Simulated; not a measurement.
A set of 12 reactions (redistribution), with CCSD(T)/CBS values in kJ/mol:

| reaction | ΔE |
| --- | --- |
| `[BH2][GeH2][O][SiH2]F` + `F[SiH](F)F` → `[BH2][GeH2][F]` + `F[SiH2]O[SiH](F)F` | 4.3 |
| `[TeH][SiH]1CO1` + `CB(O)[SiH2][SiH3]` → `CB(O)[SiH]1CO1` + `[SiH3][SiH2][TeH]` | 4.7 |
| `C[Si](F)(F)F` + `O=C=NBF` → `O=C=N[Si](F)(F)F` + `CBF` | 21.9 |
| `BCCBC` + `OB[SiH3]` → `CBBO` + `BCC[SiH3]` | 16.3 |
| `O=CB(F)[SiH3]` + `N=C[SiH3]` → `O=CBF` + `N=C([SiH3])[SiH3]` | -11.4 |
| `C=C[SiH](O)[GeH2][OH]` + `O[SiH2][SiH3]` → `C=C[SiH](O)[SiH2]O` + `[OH][GeH2][SiH3]` | 11.0 |
| `[SiH3]OB(S)S` + `F[Si]Cl` → `FB(S)O[SiH3]` + `S[Si]Cl` | -7.1 |
| `CN([SiH2]F)[SiH2]F` + `[SiH3]P` → `F[SiH2]P` + `CN([SiH3])[SiH2]F` | 25.0 |
| `C[O][Zn][CH3]` + `P[SiH2]Cl` → `[CH3][Zn][PH2]` + `CO[SiH2]Cl` | -98.9 |
| `N[SiH]([SiH3])BF` + `[SeH][SiH2]Br` → `FB[SiH2][SiH3]` + `N[SiH]([SeH])Br` | -32.7 |
| `N[SiH]([SiH3])BF` + `C[SiH](N)S` → `N[SiH]([SiH3])S` + `C[SiH](N)BF` | 11.2 |
| `B[N](C)[ZnH]` + `CO[SiH3]` → `C[O][ZnH]` + `BN(C)[SiH3]` | 29.9 |

Computed with an electronic-structure code on PBE0-D4/def2-TZVP structures; ΔE is electronic, products minus reactants. CBS: MP2 limit from def2 TZ/QZ plus the TZ coupled-cluster correction, frozen cores. This one scheme is used for every species. Functionals use def2-TZVPP. B3LYP here is the variant with VWN-RPA as its local correlation; programs differ in this. def2 core potentials past Kr. For Br, Ge, Se, Te outer-core shells are correlated without core-valence functions, which leaves a few kJ/mol of doubt a bond. Scalar relativity is left out up to krypton. One conformer a species, not always the lowest.

Task: Give the mean, mean absolute and largest difference (level minus CCSD(T)/CBS, kJ/mol) for: PBE-D4, r2SCAN-D4, B3LYP-D4, ωB97M-V, B2PLYP, PBE, PBE0, B3LYP, SCS-MP2/def2-TZVPP, HF/def2-QZVPP, MP2/def2-QZVPP, HF/CBS(def2), MP2/CBS(def2), CCSD/CBS(def2). (Best estimate.)

Result: The calculation gave: 
| level | mean | mean absolute | largest |
| --- | --- | --- | --- |
| PBE-D4 | 1.5 | 4.0 | 10.7 |
| r2SCAN-D4 | 0.5 | 2.6 | -7.3 |
| B3LYP-D4 | -0.8 | 1.6 | -7.7 |
| ωB97M-V | -0.4 | 1.5 | -4.9 |
| B2PLYP | -0.2 | 1.1 | -3.8 |
| PBE | 1.8 | 4.4 | 11.2 |
| PBE0 | 0.5 | 3.1 | -8.7 |
| B3LYP | -0.3 | 2.4 | -7.7 |
| SCS-MP2/def2-TZVPP | -0.3 | 1.5 | -4.6 |
| HF/def2-QZVPP | -4.1 | 5.3 | -14.0 |
| MP2/def2-QZVPP | -0.3 | 1.7 | -7.3 |
| HF/CBS(def2) | -4.1 | 5.3 | -13.8 |
| MP2/CBS(def2) | -0.5 | 1.7 | -7.4 |
| CCSD/CBS(def2) | -0.6 | 0.9 | -2.7 |

The largest T1 diagnostic in the set is 0.017, for `C[O][ZnH]` (customary mark 0.02).

CCSD(T)/CBS is a level of theory with its own doubt, and the functionals carry their triple-zeta basis error, so these figures describe this set and don't rank the functionals.

Wall-clock times of runs on species here (3 to 15 atoms): PBE-D4/def2-TZVPP single point (47 runs), 0.35 to 13 s each on 2 to 4 threads, plus one NVIDIA H100 GPU for 3 of the runs; r2SCAN-D4/def2-TZVPP single point (47 runs), 0.65 to 14 s each on 2 to 4 threads, plus one NVIDIA H100 GPU for 3 of the runs; MP2/def2-QZVPP single point (38 runs), 4.4 to 46 s each on 2 to 4 threads, plus one NVIDIA H100 GPU for 4 of the runs; PBE0-D4/def2-TZVP vibrational analysis (34 runs), 4.3 s to 4.4 min each on 2 to 4 threads, plus one NVIDIA H100 GPU for one of the runs. They ran on various AMD EPYC, Arm Neoverse and Intel Xeon processors (where recorded). Some hosts and some GPUs were shared with other jobs. The program was a development build.
